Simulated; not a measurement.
`C#C[SiH2]F` + NH₃ → `C#CN` + `F[SiH3]`  (substitution at a C–Si bond)

Calculated with an electronic-structure code (gas phase, PBE0-D4/def2-TZVP geometries, no zero-point term in ΔE). CCSD(T)/CBS is extrapolated from def2-TZVPP and def2-QZVPP, frozen cores. DFT in def2-TZVPP. One conformer a species, not always the lowest.

(1) Is it downhill or uphill in electronic energy at CCSD(T)/CBS, and by how much? (An estimate is asked.)

(2) What do these levels give: PBE-D4, ωB97M-V, B2PLYP, PBE-QIDH, PBE0, r2SCANh, CAM-B3LYP, MP2/def2-SVP, CCSD(T)/def2-SVP, MP2/def2-TZVPP, SCS-MP2/def2-TZVPP, CCSD/def2-QZVPP? (Best estimate.)

Largest T1 diagnostic among the species: 0.012.

Results:

(1) The calculation gave: Uphill: ΔE = +1.09 eV.

(2) Computed: PBE-D4 0.87, ωB97M-V 0.98, B2PLYP 0.99, PBE-QIDH 0.96, PBE0 0.87, r2SCANh 0.95, CAM-B3LYP 0.88, MP2/def2-SVP 0.86, CCSD(T)/def2-SVP 0.83, MP2/def2-TZVPP 1.10, SCS-MP2/def2-TZVPP 1.08, CCSD/def2-QZVPP 1.06 eV.

Leaving LDA and LC-ωPBE aside and taking each functional with its dispersion term where it has one, the values, not all of them listed here, spread over 0.14 eV, from PBE-D4 to B97M-V. LDA lies −0.13 eV from PBE without D4. At CCSD(T), def2-SVP lies −0.26 eV from the extrapolated value and def2-TZVPP −0.02 eV.

Wall times of runs on species here (4 to 7 atoms): CCSD(T)/def2-SVP single point (4 runs), 0.25 to 2.6 s each on 2 threads; CCSD(T)/def2-QZVPP single point (4 runs), 8.5 s to 2.9 min each on 2 threads, plus one NVIDIA H100 GPU for one of the runs. The processor was AMD EPYC 7R13 (where recorded). Some hosts and some GPUs were shared, so the times are rough. The program was a development build.
